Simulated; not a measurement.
**Worked example: the barrier**

An elementary step of CH7NOSi, closed shell (CH₇NOSi ([CH3][O][SiH2][NH2]) → SiNH₅ ([NH2][SiH3]) + CH₂O ([CH2][O]); bonds formed: Si1–H4; bonds broken: Si1–O2, C3–H4). “Start” is the structure reached by relaxing down from the saddle towards the reactants; PBE0-D4/def2-TZVP structures. The saddle:

Si1  (-0.704, -0.483, -0.283)
O2  (0.466, 1.357, -0.469)
C3  (1.388, 0.484, -0.517)
H4  (0.831, -0.863, -0.576)
H5  (-1.153, -0.027, -1.608)
H6  (-1.161, -1.905, -0.100)
N7  (-1.136, 0.164, 1.212)
H8  (1.950, 0.318, -1.453)
H9  (1.980, 0.250, 0.387)
H10  (-0.958, 1.121, 1.460)
H11  (-1.503, -0.416, 1.946)
(Å)

Computed with an electronic-structure code (basis: def2-TZVPP and def2-QZVPP); correlated methods freeze the cores.

Energies in eV:

| quantity | saddle | start |
| --- | --- | --- |
| Hartree–Fock, triple zeta (X = 3) | -12522.87489 | -12526.57863 |
| Hartree–Fock, quadruple zeta (X = 4) | -12523.36618 | -12527.07680 |
| MP2 correlation, X = 3 | -20.94869 | -20.52478 |
| MP2 correlation, X = 4 | -22.46527 | -22.04389 |
| CCSD(T) correlation, X = 3 | -22.78966 | -22.32434 |

Question: Work out the barrier at the basis limit: extrapolate Hartree–Fock as E(X) = E∞ + A exp(−7.88 √X) and the MP2 correlation as E(X) = E∞ + B X^−2.97 (the exponents that Neese and Valeev fitted for def2-TZVPP and QZVPP), then add CCSD(T) − MP2 in triple zeta.

Answer: Each step is linear, so take the differences first (saddle − start): Hartree–Fock 3.70374 (X = 3) and 3.71062 (X = 4); MP2 correlation -0.42391 and -0.42138; CCSD(T) correlation -0.46532.
Two points give E∞ = E(4) + w [E(4) − E(3)], with w = 1/(exp(7.88 (2 − √3)) − 1) = 0.1377 for Hartree–Fock and w = 1/((4/3)^2.97 − 1) = 0.7407 for the correlation.
Hartree–Fock: 3.71062 + 0.1377 × 0.00688 = 3.7116 eV.
MP2 correlation: -0.42138 + 0.7407 × 0.00253 = -0.4195 eV.
CCSD(T) − MP2: -0.46532 − (-0.42391) = -0.0414 eV.
Sum: 3.7116 + (-0.4195) + (-0.0414) = 3.2507 eV, or 74.96 kcal/mol. Plain CCSD(T) in triple zeta gives 3.2384 eV, so the larger basis shifts the result by 0.0123 eV.

T1 diagnostic: at most 0.016.

Labels in which every atom is bracketed show which atoms are joined, not bond orders.

For scale, one of the runs: CCSD(T)/def2-TZVPP, 233 basis functions (an equivalent command: `dft run in.yaml --threads 4`). Hardware: 4 CPU threads, shared host. Wall time 100 s; peak host memory 4.2 GiB.
